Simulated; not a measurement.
Program: an electronic-structure code. Geometries: PBE0-D4/def2-TZVP. ΔE: electronic, gas phase. CCSD(T)/CBS is the MP2 limit (def2-TZVPP, def2-QZVPP) plus CCSD(T) − MP2 in def2-TZVPP, frozen cores. Functionals use def2-TZVPP. One conformer a species, not always the lowest. Close contacts that the SMILES don't draw, and that count in the energies: Cl···B 2.13 Å in `BC(Cl)CC`.

Consider the isomerisation: `BC(Cl)CC` → `CC(C)BCl`.

`BC(Cl)CC`:

```xyz
13

B     0.100   -1.735   -0.700
C     0.185   -0.716    0.476
Cl    1.741   -1.712    0.663
C     0.476    0.742    0.269
C    -0.823    1.479   -0.031
H     0.524   -1.402   -1.767
H    -0.470   -2.773   -0.551
H    -0.389   -0.923    1.377
H     1.172    0.856   -0.566
H     0.953    1.171    1.156
H    -1.296    1.090   -0.936
H    -0.635    2.544   -0.181
H    -1.538    1.380    0.790
```

`CC(C)BCl`:

Z-matrix (Å, degrees):
```
C
C 1 1.522
H 1 1.094 2 111.0
H 1 1.092 2 111.9 3 120.8
H 1 1.094 2 110.9 3 -119.5
C 2 1.534 1 111.8 3 56.2
B 2 1.558 1 116.9 3 -175.3
H 2 1.106 1 108.4 3 -60.7
H 6 1.092 2 111.9 1 -177.4
H 6 1.093 2 110.7 1 -56.8
H 6 1.094 2 110.9 1 62.3
Cl 7 1.750 2 122.8 1 4.8
H 7 1.195 2 121.5 1 -176.2
```

Problem. Is it downhill or uphill in electronic energy at CCSD(T)/CBS, and by how much? (An estimate is asked.)

Solution. Computed: Downhill: ΔE = -34.1 kcal/mol.

Problem. What do these levels give: PBE-D4, PBE0-D4, ωB97X-V, ωB97M-V, r2SCAN, MP2/def2-TZVPP, CCSD/def2-TZVPP, CCSD(T)/def2-TZVPP, HF/def2-QZVPP, MP2/def2-QZVPP, HF/CBS(def2), MP2/CBS(def2)? (An estimate is asked.)

Solution. The calculation gave: PBE-D4 -31.9, PBE0-D4 -33.4, ωB97X-V -34.3, ωB97M-V -34.0, r2SCAN -33.5, MP2/def2-TZVPP -34.6, CCSD/def2-TZVPP -35.2, CCSD(T)/def2-TZVPP -34.3, HF/def2-QZVPP -37.5, MP2/def2-QZVPP -34.4, HF/CBS(def2) -37.4, MP2/CBS(def2) -34.4 kcal/mol.

Largest T1 diagnostic among the species: 0.010.

In def2-TZVPP, CCSD(T) changes the Hartree–Fock value by +3.3 kcal/mol (the triples alone add +0.9 kcal/mol) and MP2 changes it by +3.0 kcal/mol. From PBE to PBE0 (25 % exact exchange), in def2-TZVPP and without D4, ΔE moves by −1.4 kcal/mol.

Wall-clock times of runs on species here (13 atoms): PBE-D4/def2-TZVPP single point (2 runs), 2.9 to 3 s each; wB97X-V/def2-TZVPP single point (2 runs), 8.5 to 9 s each; B97M-V/def2-TZVPP single point, 11 s; MP2/def2-QZVPP single point (2 runs), 30 to 31 s each; PBE0-D4/def2-TZVP relaxation (2 runs), 28 to 49 s each; CCSD(T)/def2-TZVPP single point (2 runs), 3.3 to 3.7 min each. They ran on 4 threads of Arm Neoverse V1. The hosts were shared with other jobs. The program was a development build.
